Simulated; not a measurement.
`C=C[SiH2][SnH3]` + `N=CS` → `N=C[S][SnH3]` + `C=C[SiH3]`  (cleavage of the Sn–Si bond)

Computed with an electronic-structure code on PBE0-D4/def2-TZVP structures; ΔE is electronic, products minus reactants. CCSD(T)/CBS is the MP2 limit (def2-TZVPP, def2-QZVPP) plus CCSD(T) − MP2 in def2-TZVPP, frozen cores. This one scheme is used for every species. Functionals use def2-TZVPP. B3LYP here is the variant with VWN-RPA as its local correlation; programs differ in this. def2 core potentials past Kr. For Sn outer-core shells are correlated without core-valence functions, which leaves a few kJ/mol of doubt a bond. Each species was taken in one conformer, which may not be the lowest.

```
  level  ΔE (kJ/mol)
ωB97X-V        -26.4
ωB97M-V        -26.9
 r2SCAN        -27.8
  B3LYP        -28.1
```

**Question.** What does CCSD(T)/CBS give? (An estimate is asked.)

**Answer.** The calculation gave: -29.7 kJ/mol. The listed levels differ from it by 3.3, 2.8, 1.9, 1.6 kJ/mol.

Largest T1 diagnostic among the species: 0.015.

In def2-TZVPP, CCSD(T) changes the Hartree–Fock value by +7.8 kJ/mol (the triples alone add −1.3 kJ/mol) and MP2 changes it by +4.7 kJ/mol.

CCSD(T)/CBS has its own doubt, a few kJ/mol and more with outer-core shells, so smaller differences from it don't rank the levels.

Wall-clock times of runs on species here (6 to 12 atoms): PBE0-D4/def2-TZVPP single point (4 runs), 1.2 to 2.3 s each on 2 to 4 threads; PBE0-D4/def2-TZVP vibrational analysis, 65 s on 2 threads. They ran on various AMD EPYC, Arm Neoverse and Intel Xeon processors (where recorded). Some hosts were shared, and the program was a development build.
